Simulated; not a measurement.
Exchange energies: the exact (Fock) value of the Kohn-Sham orbitals and density-functional approximations, in hartree. Species: Sn4+ [Kr] 4d10; As4+ [Ar] 3d10 4s1; Xe [Xe]; Li [He] 2s1; Hs+ [Rn] 5f14 6d5 7s2. Calculated with a radial shooting solver on a logarithmic mesh with Libxc functionals: non-relativistic Kohn-Sham, exchange-only LDA, spin-polarised, spherical densities, point nucleus. Every spin shell is full or empty, so the densities are truly spherical. Functionals are evaluated on that one density, not self-consistently.

functional      Sn4+      As4+        Xe        Li       Hs+
exact       -157.643  -80.0801  -178.876  -1.74060  -560.906
LDA          -149.90   -75.523   -170.45   -1.5054   -542.30
RPBE         -157.22   -80.056   -178.42   -1.7513   -559.55
OPTX         -159.57   -80.825   -181.18   -1.7418   -573.44
AM05         -150.46   -75.938   -170.99   -1.5585   -543.13
SOGGA        -153.98   -78.046   -174.89   -1.6414   -551.94
APBE         -158.06   -80.515   -179.38   -1.7495   -561.91
TPSS         -157.15   -80.107   -178.29   -1.7488   -558.10
SCAN         -157.88   -80.318   -179.14   -1.7435   -560.71
r2SCAN       -157.46   -80.113   -178.65   -1.7431   -559.48
TASK         -154.16   -78.149   -174.93   -1.7283   -551.82

Run times: 5 timed runs behind this needed 0.11 to 0.46 s of wall time each (median 0.27 s), on one thread (processor not recorded).
